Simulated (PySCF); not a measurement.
Isomers of C5H12Si3, mass 156.025 u with the commonest isotopes. Level of theory: PBE0/pcSseg-1 in PySCF (dipole) on a GFN2-xTB geometry, gas phase. One conformer each, none proved a minimum here; rigid rotors.

Problem. Order these by out-of-plane moment Σ m c² = (Ia + Ib − Ic)/2, smallest first.
A. `[CH:1]#[C:2][Si@@H:3]([SiH2:4][CH3:5])[SiH:6]1[CH2:7][CH2:8]1` with C2–Si3–Si4–C5 51°, C2–Si3–Si6–C7 -170°
B. `CC#C[Si@H]1[SiH2][C@H](C)[SiH2]1`
C. `[CH2:1]=[C:2]1[CH:3]=[CH:4][CH2:5][Si@@H:6]([SiH3:7])[SiH2:8]1` with C1–C2–C3–C4 -157°, C3–C4–C5–Si6 -55°, C4–C5–Si6–Si7 -66°, C5–Si6–Si8–C2 -32°
D. `[CH:1]#[C:2][Si:3]([SiH3:4])([SiH3:5])[C:6](=[CH2:7])[CH3:8]` with C2–Si3–C6–C7 128°
E. `C[Si@@H]1C[SiH2][C@H]1C#C[SiH3]`

Solution. E (49.27 u·Å²), B (63.13 u·Å²), A (89.68 u·Å²), C (97.07 u·Å²), D (228.26 u·Å²).

Problem. Order these by radius of gyration √(Σ m r²/M), smallest first.
A. `C[Si@@H]1C[SiH2][C@H]1C#C[SiH3]`
B. `[CH:1]#[C:2][Si:3]([SiH3:4])([SiH3:5])[C:6](=[CH2:7])[CH3:8]` with C2–Si3–C6–C7 128°
C. `[CH:1]#[C:2][Si@@H:3]([SiH2:4][CH3:5])[SiH:6]1[CH2:7][CH2:8]1` with C2–Si3–Si4–C5 51°, C2–Si3–Si6–C7 -170°
D. `[CH2:1]=[C:2]1[CH:3]=[CH:4][CH2:5][Si@@H:6]([SiH3:7])[SiH2:8]1` with C1–C2–C3–C4 -157°, C3–C4–C5–Si6 -55°, C4–C5–Si6–Si7 -66°, C5–Si6–Si8–C2 -32°
E. `CC#C[Si@H]1[SiH2][C@H](C)[SiH2]1`

Solution. D (2.274 Å), B (2.305 Å), C (2.407 Å), E (2.594 Å), A (2.705 Å).

Problem. Order these by dipole moment, largest first.
A. `[CH:1]#[C:2][Si:3]([SiH3:4])([SiH3:5])[C:6](=[CH2:7])[CH3:8]` with C2–Si3–C6–C7 128°
B. `[C@@H]1(C#C[SiH3])[SiH2]C[Si@H]1C`
C. `[CH2:1]=[C:2]1[CH:3]=[CH:4][CH2:5][Si@@H:6]([SiH3:7])[SiH2:8]1` with C1–C2–C3–C4 -157°, C3–C4–C5–Si6 -55°, C4–C5–Si6–Si7 -66°, C5–Si6–Si8–C2 -32°
D. `CC#C[Si@H]1[SiH2][C@H](C)[SiH2]1`

Solution. B (2.70 D), D (1.31 D), A (0.77 D), C (0.59 D).

```csv
SMILES,point group,Ia (u·Å²),Ib (u·Å²),Ic (u·Å²),κ,μa (D),μb (D),μc (D)
C[Si@@H]1C[SiH2][C@H]1C#C[SiH3],C1,257.39,933.56,1092.41,-0.90,2.69,0.19,0.10
C=C1C=CC[Si@@H]([SiH3])[SiH2]1,C1,278.06,625.62,709.55,-0.83,0.11,0.48,0.32
C#C[Si]([SiH3])([SiH3])C(=C)C,C1,511.82,545.57,600.86,0.17,0.61,0.36,0.31
C#C[Si@@H]([SiH2]C)[SiH]1CC1,C1,395.23,598.54,814.41,-0.32,0.45,0.35,0.68
CC#C[Si@H]1[SiH2][C@H](C)[SiH2]1,–,219.78,893.15,986.68,-0.94,0.95,0.00,0.91
```

Time and hardware: 5 timed runs behind this (PBE0/pcSseg-1 NMR shielding; inputs of 20 atoms) needed 74 s to 1.8 min of wall time each (median 82 s), on one thread of Arm Neoverse N1. The hosts were shared, so the times are rough.
